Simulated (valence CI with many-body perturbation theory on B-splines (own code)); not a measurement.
## Cn8+: fill in the table

Level of theory: valence CI with perturbative core correlation (CI+MBPT): four valence electrons over a frozen Dirac-Fock core [Rn] 5f14, radial functions for each j: 9 s, 9 p, 10 d, 8 f, 5 g, 3 h, 1 i, with the one-electron correlation potential Σ1, the two-electron term Σ2, the three-electron term Σ3, Breit, model QED; selected CI, second order for the rest, scaled by the run's own slope (own B-spline code, finite nucleus).

No measured levels were compared; by estimate terms of the open shell hold to 2 to 4 % of their energy, and close levels can change places; different configurations can be misplaced against each other by 1,000 to 8,000 cm⁻¹. Core correlation moves these levels by up to 15000 cm⁻¹, and in measured spectra 5 to 20 % of such shifts remained as error; rates that hang on mixing are uncertain with them. The start configuration was taken from a lighter ion of the sequence.

| Level | E (cm⁻¹) |
| --- | --- |
| (6d3/2^4) J=0 | 0.0 |
| (6d3/2^3 6d5/2) J=1 | ? |
| (6d3/2^3 6d5/2) J=2 | 40303 |
| (6d3/2^3 6d5/2) J=4 | 41340 |
| (6d3/2^3 6d5/2) J=3 | 44505 |
| (6d3/2^2 6d5/2^2) J=0 [a] | 66306 |
| (6d3/2^2 6d5/2^2) J=2 [a] | ? |
| (6d3/2^2 6d5/2^2) J=4 [a] | 69408 |
| (6d3/2^2 6d5/2^2) J=3 [a] | 70691 |
| (6d3/2^2 6d5/2^2) J=5 | 75683 |
| (6d3/2^2 6d5/2^2) J=1 | 76453 |
| (6d3/2^2 6d5/2^2) J=6 | 79325 |
| (6d3/2^2 6d5/2^2) J=2 [b] | ? |
| (6d3/2^2 6d5/2^2) J=3 [b] | ? |
| (6d3/2^2 6d5/2^2) J=4 [b] | 83198 |
| (6d3/2^2 6d5/2^2) J=2 [c] | 93851 |
| (6d3/2^2 6d5/2^2) J=4 [c] | ? |
| (6d3/2^2 6d5/2^2) J=2 [d] | ? |
| (6d3/2 6d5/2^3) J=3 [a] | 108570 |
| (6d3/2 6d5/2^3) J=4 [a] | 109350 |

Levels are named by their leading jj configuration (3d3/2^4 stands for four electrons in 3d with j = 3/2), which in mixed levels can hold well under half, so a name can repeat and another be missing. Letters in brackets count levels of one name in rising energy.

Q: The levels stand in rising order. What does the calculation give for the missing energies?

A: (6d3/2^3 6d5/2) J=1 28424; (6d3/2^2 6d5/2^2) J=2 [a] 67798; (6d3/2^2 6d5/2^2) J=2 [b] 82171; (6d3/2^2 6d5/2^2) J=3 [b] 82364; (6d3/2^2 6d5/2^2) J=4 [c] 97997; (6d3/2^2 6d5/2^2) J=2 [d] 107430.

The run behind this needed 5.7 min of wall time on one thread of Intel Xeon at 2.3 GHz. The host was shared with other jobs.
